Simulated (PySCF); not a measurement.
Al(H)(OH)2 (AlH3O2), SMILES [OH][AlH][OH]. Heavy atoms are numbered as in [AlH:1]([OH:3])[OH:5]. Hydrogens are named by the atom that carries them.

Geometry optimised at B3LYP-D3(BJ)/def2-TZVP. Other conformers were not sampled.

Calculation: PBE0/def2-TZVPD (PySCF).

ESP charges are fitted to the potential on shells at 1.4 to 2.0 van der Waals radii. Atomic charges (e), one atom of each kind:

| atom | meta-Löwdin | ESP fit | IAO |
|---|---|---|---|
| Al1 (AlH) | 1.05 | 1.05 | 1.17 |
| H on Al1 | -0.15 | -0.23 | -0.22 |
| O3 (OH) | -0.80 | -0.81 | -0.84 |
| H on O3 | 0.35 | 0.40 | 0.37 |
